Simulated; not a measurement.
All-electron atom: Os in [Xe] 4f14 5d5 6s2 7s1 (not the ground configuration).

All-electron calculation, Dirac Kohn-Sham, PBEsol, spin-unpolarised, spherical densities, finite nucleus; open shells fill j = l - 1/2 first; Fermi nuclear charge, rms radius 5.4126 fm. Program: a radial shooting solver on a logarithmic mesh with Libxc functionals.

Energy parts (eV):
| part | energy |
|---|---|
| total | -470033.80 |
| kinetic | 533225.91 |
| electron-nucleus | -1177141.38 |
| Hartree | 183011.54 |
| exchange-correlation | -9129.87 |

Orbitals (lengths in bohr, moments of r in powers of bohr; <r^-3> diverges for s and p1/2):
| orbital | occ. | eigenvalue (eV) | <r^2> | <r^-3> |
|---|---|---|---|---|
| 1s1/2 | 2 | -73715.52 | 0.0004338 | - |
| 2s1/2 | 2 | -12835.85 | 0.006589 | - |
| 2p1/2 | 2 | -12293.67 | 0.004686 | - |
| 2p3/2 | 4 | -10763.40 | 0.005881 | 17910 |
| 3s1/2 | 2 | -2991.972 | 0.04293 | - |
| 3p1/2 | 2 | -2748.603 | 0.03928 | - |
| 3p3/2 | 4 | -2414.938 | 0.04580 | 4095 |
| 3d3/2 | 4 | -2005.769 | 0.03534 | 711.2 |
| 3d5/2 | 6 | -1933.463 | 0.03712 | 599.0 |
| 4s1/2 | 2 | -636.4575 | 0.2108 | - |
| 4p1/2 | 2 | -534.2330 | 0.2164 | - |
| 4p3/2 | 4 | -455.7664 | 0.2508 | 964.0 |
| 4d3/2 | 4 | -287.6901 | 0.2698 | 148.1 |
| 4d5/2 | 6 | -273.1546 | 0.2825 | 122.0 |
| 5s1/2 | 2 | -98.2077 | 1.135 | - |
| 5p1/2 | 2 | -66.5663 | 1.360 | - |
| 4f5/2 | 6 | -60.3647 | 0.3762 | 23.62 |
| 4f7/2 | 8 | -57.5577 | 0.3877 | 22.48 |
| 5p3/2 | 4 | -54.2019 | 1.618 | 149.2 |
| 5d3/2 | 4 | -12.9759 | 3.313 | 12.16 |
| 5d5/2 | 1 | -11.8220 | 3.567 | 9.676 |
| 6s1/2 | 2 | -10.4891 | 8.408 | - |
| 6p1/2 | 0 | -4.9222 | 14.11 | - |
| 6p3/2 | 0 | -3.9509 | 17.93 | 11.38 |
| 7s1/2 | 1 | -1.5339 | 73.74 | - |
| 6d3/2 | 0 | -0.4740 | 106.1 | 0.1517 |
| 6d5/2 | 0 | -0.4593 | 108.8 | 0.1296 |

The highest occupied level is 7s1/2 at -1.534 eV. The configuration is held as typed, so some empty levels lie below it. The electron density at the nucleus is 1.673e+06 e/bohr^3. The density falls to 0.001 e/bohr^3 at r = 4.37 bohr. Summed over all electrons, <r^2> = 129.6 bohr^2, which gives a Langevin (diamagnetic) susceptibility term of -103 x 10^-6 cm^3/mol.

Time and hardware: the calculation behind this took 0.21 s (wall time) on one thread (processor not recorded).
